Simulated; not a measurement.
A set of 12 reactions (group exchange), with CCSD(T)/CBS values in kJ/mol:

```json
{"reaction": "`C[SiH2]B(C)C` + `CC(Cl)CCl` → `CB(C)[SiH2]Cl` + `CCC(C)Cl`", "ΔE": "-123.8"}
{"reaction": "`O[SiH2]/C=C/Cl` + `C[SiH3]` → `[SiH3]C/C=C/Cl` + `O[SiH3]`", "ΔE": "49.6"}
{"reaction": "`OC1C[SiH2]1` + CH₄ → `CC1C[SiH2]1` + H₂O", "ΔE": "-55.2"}
{"reaction": "`COC[SeH]` + `BBCl` → `ClBB[SeH]` + `COC`", "ΔE": "-131.7"}
{"reaction": "`Cl[CH2][GeH2][SeH]` + CH₄ → `[CH3][GeH2][CH2]Cl` + H₂Se", "ΔE": "73.5"}
{"reaction": "`[SiH3][TeH]` + `C=CCC` → `C=C([SiH3])CC` + H₂Te", "ΔE": "63.1"}
{"reaction": "`C[SiH2][SiH2]F` + `CC(O)[SeH]` → `C[SiH2][SiH2][SeH]` + `CC(O)F`", "ΔE": "41.0"}
{"reaction": "`B[SiH2][CH2][AlH][CH3]` + `CS[SiH3]` → `B[SiH2]CS[SiH3]` + `[CH3][AlH][CH3]`", "ΔE": "18.9"}
{"reaction": "`C[Si](N)(O)F` + CH₄ → `C[Si](C)(N)F` + H₂O", "ΔE": "113.2"}
{"reaction": "`[CH3][Ge]([F])([F])[AlH2]` + `COCCCl` → `[AlH2][O]CCCl` + `[CH3][Ge]([CH3])([F])[F]`", "ΔE": "-213.4"}
{"reaction": "`N[SiH](Cl)BF` + `CCl` → `N[SiH](Cl)CCl` + `BF`", "ΔE": "-29.6"}
{"reaction": "`CO[SiH](N)Cl` + `C[SiH2]N` → `N[SiH2][SiH](N)Cl` + `COC`", "ΔE": "201.1"}
```

Isolated molecules relaxed with PBE0-D4/def2-TZVP; ΔE leaves out vibrations. CCSD(T)/CBS adds triple-zeta CCSD(T) − MP2 to the extrapolated MP2 energy (def2 sets, frozen cores). This one scheme is used for every species. Double bonds are as drawn, so ΔE can hold a change between cis and trans. Functionals use def2-TZVPP. B3LYP here is the variant with VWN-RPA as its local correlation; programs differ in this. def2 core potentials past Kr. For Ge, Se, Te outer-core shells are correlated without core-valence functions, which leaves a few kJ/mol of doubt a bond. Scalar relativity is left out up to krypton. One conformer a species, not always the lowest.

Question: Give the mean, mean absolute and largest difference (level minus CCSD(T)/CBS, kJ/mol) for: PBE-D4, r2SCAN-D4, ωB97M-V, B2PLYP, PBE, r2SCAN, B3LYP, HF/def2-TZVPP, MP2/def2-TZVPP, CCSD/def2-TZVPP, HF/def2-QZVPP, MP2/def2-QZVPP, SCS-MP2/def2-QZVPP, HF/CBS(def2). (An estimate is asked.)

Answer: the program gave:
```csv
level,mean,mean absolute,largest
PBE-D4,0.8,9.7,-29.7
r2SCAN-D4,1.7,4.8,-13.0
ωB97M-V,0.8,3.3,9.2
B2PLYP,2.0,2.9,10.2
PBE,1.9,10.1,-28.0
r2SCAN,2.2,5.1,-12.6
B3LYP,3.5,6.7,17.4
HF/def2-TZVPP,3.0,7.8,20.5
MP2/def2-TZVPP,-1.0,4.3,-13.7
CCSD/def2-TZVPP,-0.2,2.0,-4.6
HF/def2-QZVPP,3.3,7.8,20.8
MP2/def2-QZVPP,-0.6,4.9,-13.9
SCS-MP2/def2-QZVPP,0.5,3.5,7.9
HF/CBS(def2),3.3,7.8,20.9
```

The largest T1 diagnostic in the set is 0.014, for `ClBB[SeH]` (customary mark 0.02).

CCSD(T)/CBS is a level of theory with its own doubt, and the functionals carry their triple-zeta basis error, so these figures describe this set and don't rank the functionals.

Wall-clock times of runs on species here (3 to 16 atoms): PBE-D4/def2-TZVPP single point (44 runs), 0.25 to 11 s each; r2SCAN-D4/def2-TZVPP single point (44 runs), 0.45 to 15 s each; B97M-V/def2-TZVPP single point (33 runs), 0.55 to 20 s each; wB97M-V/def2-TZVPP single point (44 runs), 0.55 to 25 s each; PBE0-D4/def2-TZVP relaxation (44 runs), 0.8 s to 1.9 min each; CCSD(T)/def2-TZVPP single point (44 runs), 0.3 s to 20 min each. They ran on 2 to 4 threads of various AMD EPYC, Arm Neoverse and Intel Xeon processors (where recorded). Some hosts were shared with other jobs. The program was a development build.
